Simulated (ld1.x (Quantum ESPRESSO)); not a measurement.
lutetium: RRKJ pseudisation with PBE, scalar-relativistic reference atom.

The input file (ld1.x (Quantum ESPRESSO) 7.5):

```
&input
   title='Lu', zed=71., rel=1, dft='PBE', iswitch=3,
   config='[Xe] 4f14 5d1 6s2 6p0',
   nld=4, rlderiv=2.65, eminld=-6.0, emaxld=5.0, deld=0.02
 /
 &inputp
   pseudotype=2, tm=.false., rho0=0.001, lloc=2,
   nlcc=.true., new_core_ps=.true., rcore=0.50,
   file_pseudopw='Lu.UPF', file_wfcaegen='ae.wfc', file_wfcncgen='nc.wfc', file_beta='beta', file_chi='chi'
 /
4
5S  1  0   2.00   0.00  1.30  1.30  0.0
5P  2  1   6.00   0.00  1.60  1.60  0.0
4F  4  3  14.00   0.00  1.05  1.05  0.0
5D  3  2   1.00   0.00  2.45  2.45  0.0
 &test
   configts(1)='4f14 5s2 5p6 5d1 6s2 6p0'
 /
```

Command:

```bash
ld1.x < Lu.in > Lu.out
```

The program printed (shortened: banner, matrices, multipoles, cross overlaps and the repeated all-electron block are left out):

```
[... start of the log left out ...]

      Wfc   5P  rcut= 1.588  Estimated cut-off energy=       70.93 Ry
      This function has    0 nodes for 0 < r <    1.588

      Wfc   4F  rcut= 1.038  Estimated cut-off energy=      275.66 Ry
      This function has    0 nodes for 0 < r <    1.038

       Warning: n=2, l=0 expected 1 nodes, found 2
       Setting wfc to zero for this iteration
       (This warning will only be printed once per wavefunction)

     ------------------- End of pseudopotential generation -------------------

     Computing logarithmic derivative in   2.63423

       Warning: n=1, l=0 expected 0 nodes, found 2
       Setting wfc to zero for this iteration
       (This warning will only be printed once per wavefunction)

       Warning: n=2, l=1 expected 0 nodes, found 1
       Setting wfc to zero for this iteration
       (This warning will only be printed once per wavefunction)

       Warning: n=4, l=3 expected 0 nodes, found 1
       Setting wfc to zero for this iteration
       (This warning will only be printed once per wavefunction)

     [... 2 repeated lines left out ...]
       (This warning will only be printed once per wavefunction)

 %%%%%%%%%%%%%%%%%%%%%%%%%%%%%%%%%%%%%%%%%%%%%%%%%%%%%%%%%%%%%%%%%%%%%%%%%%%%%%
     Error in routine run_pseudo (1):
     Errors in PS-KS equation
 %%%%%%%%%%%%%%%%%%%%%%%%%%%%%%%%%%%%%%%%%%%%%%%%%%%%%%%%%%%%%%%%%%%%%%%%%%%%%%

     stopping ...
```

The run stopped because the pseudo-atom solver did not find the valence states with the expected number of nodes, which is the usual sign of a ghost state.

The run took about 1.5 s on one core of a shared server CPU.
